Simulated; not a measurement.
Task: Predict a relaxed structure of mer-Tb(sacac)3 (C15H21O3S3Tb), charge 0, septet, at PBE-D4/def2-SVP.

Result: 
| atom | x (Å) | y (Å) | z (Å) |
| --- | --- | --- | --- |
| C1 | 2.0354 | 0.6925 | 3.5973 |
| C2 | 2.8281 | 1.5663 | 4.5456 |
| C3 | 1.6061 | -0.5557 | 4.0859 |
| C4 | 0.8808 | -1.5672 | 3.4096 |
| C5 | 0.5567 | -2.8579 | 4.1229 |
| C6 | 1.1066 | 1.2787 | -2.8737 |
| C7 | 0.9840 | 2.2552 | -4.0237 |
| C8 | 1.6553 | 0.0162 | -3.1635 |
| C9 | 1.9294 | -1.0580 | -2.2802 |
| C10 | 2.6201 | -2.2944 | -2.8018 |
| C11 | -2.9124 | -0.5846 | -1.6607 |
| C12 | -3.7355 | -1.0481 | -2.8431 |
| C13 | -3.3361 | 0.5822 | -1.0015 |
| C14 | -2.7874 | 1.1905 | 0.1564 |
| C15 | -3.4523 | 2.4096 | 0.7464 |
| O16 | 0.4686 | -1.4714 | 2.2018 |
| O17 | 1.6342 | -1.0613 | -1.0357 |
| O18 | -1.7402 | 0.7725 | 0.7577 |
| S19 | 1.8016 | 1.3745 | 2.0432 |
| S20 | 0.5498 | 1.8879 | -1.3731 |
| S21 | -1.5635 | -1.5804 | -1.3073 |
| Tb22 | 0.1922 | -0.2273 | 0.4030 |
| H23 | 2.9720 | 1.0922 | 5.5362 |
| H24 | 3.8215 | 1.7980 | 4.1096 |
| H25 | 2.3172 | 2.5412 | 4.6836 |
| H26 | 1.8860 | -0.7904 | 5.1245 |
| H27 | 0.9760 | -2.9068 | 5.1444 |
| H28 | 0.9373 | -3.7121 | 3.5254 |
| H29 | -0.5461 | -2.9789 | 4.1748 |
| H30 | 1.5370 | 1.9198 | -4.9229 |
| H31 | -0.0864 | 2.3736 | -4.2952 |
| H32 | 1.3425 | 3.2592 | -3.7221 |
| H33 | 1.9678 | -0.1430 | -4.2070 |
| H34 | 2.8976 | -2.2215 | -3.8691 |
| H35 | 1.9474 | -3.1658 | -2.6574 |
| H36 | 3.5278 | -2.4915 | -2.1952 |
| H37 | -4.6791 | -0.4778 | -2.9498 |
| H38 | -3.1454 | -0.9309 | -3.7763 |
| H39 | -3.9668 | -2.1286 | -2.7551 |
| H40 | -4.2430 | 1.0607 | -1.4022 |
| H41 | -4.3907 | 2.6870 | 0.2327 |
| H42 | -2.7406 | 3.2604 | 0.6923 |
| H43 | -3.6534 | 2.2355 | 1.8233 |
The metal has 6 neighbours: O 2.20 Å, O 2.20 Å, O 2.20 Å, S 2.80 Å, S 2.79 Å, S 2.80 Å. This is one stationary point.

In the def2 sets Tb takes a core potential; there is no spin–orbit coupling. Single mean-field runs in def2-SVP are fitted with def2-universal-jkfit. With an open 4f shell the SCF may have ended on a state above the lowest. Another isomer (septet) lies 0.03 eV lower at PBE0-D4/def2-TZVP; other spin states weren't run for this one.

Cost: the PBE-D4/def2-SVP relaxation behind this (43 atoms in its input) took 3 min on one NVIDIA H100 GPU, with 2 threads of AMD EPYC 7R13. Command: `dft run in.yaml --threads 2 --pin off --events-out ev --progress --plain --max-ram 22528MiB --backend cuda --devices 0, --max-vram 18GiB`. The host and GPU were shared with other jobs. The program was a development build.
